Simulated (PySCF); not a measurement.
Mo(NCH)(CO)5, C6HMoNO5: shieldings with and without spin–orbit coupling

Geometry:
```csv
atom,x (Å),y (Å),z (Å)
Mo1,0.001,-0.001,-0.312
N2,-0.003,-0.009,1.840
C3,-0.010,-0.014,2.994
H4,-0.017,-0.019,4.073
C5,0.001,0.005,-2.306
O6,0.000,0.009,-3.455
C7,2.048,-0.017,-0.331
O8,3.191,-0.026,-0.373
C9,-2.047,0.013,-0.334
O10,-3.190,0.021,-0.377
C11,0.016,2.046,-0.321
O12,0.024,3.190,-0.351
C13,-0.013,-2.049,-0.332
O14,-0.021,-3.192,-0.370
```

Level of theory for the GIAO shieldings: PBE0/pcSseg-1 (x2c-TZVPall-2c with s functions decontracted on Mo), no solvent, finite nuclei, PBE0-D3(BJ)/def2-SVP geometry (PySCF 2.14 with density-fitted X2C routines).

Equivalent atoms are averaged.

Isotropic shieldings, spin-free X2C:
```csv
atoms,σ (ppm)
Mo1,1031
O6,-88.7
O8/O10/O12/O14,-86.6
N2,-2.7
C3,63.3
C5,-37.8
C7/C9/C11/C13,-32.5
H4,27.70
```

**Question.** What does spin–orbit coupling add to each value?

**Answer.** 
```tsv
atoms	place against the nearest atom past Zn	spin change	σ, full (ppm)
Mo1	itself	+446	1477
O6	2 bonds away	+1.2	-87.5
O8/O10/O12/O14	2 bonds away	+0.8	-85.8
N2	bonded	+9.0	6.4
C3	2 bonds away	0.0	63.4
C5	bonded	+5.2	-32.5
C7/C9/C11/C13	bonded	+3.8	-28.7
H4	3 bonds away	+0.04	27.74
```

Spin change: spin–orbit X2C less spin-free X2C; at a heavy nucleus it also holds the spin-dependent field terms, which shield all compounds of the element alike (a few ppm at F already). Among H and C the largest spin change is at C5 (bonded): shielded by 5.2 ppm, so its chemical shift falls against a spin-free estimate.

**Question.** How much does spin–orbit coupling lower the total energy, and what happens to the HOMO–LUMO gap?

**Answer.** With screened-nuclear spin–orbit coupling the energy falls by 7.2 eV, nearly all of it in the cores of the heavy atoms; the gap goes from 4.80 to 4.76 eV.

Time and hardware: of two timed runs behind this (inputs of 14 atoms), the shorter needed 3.9 min of wall time and the longer 15 min, on one thread of Arm Neoverse V1. The hosts were shared with other jobs, which can slow a run.
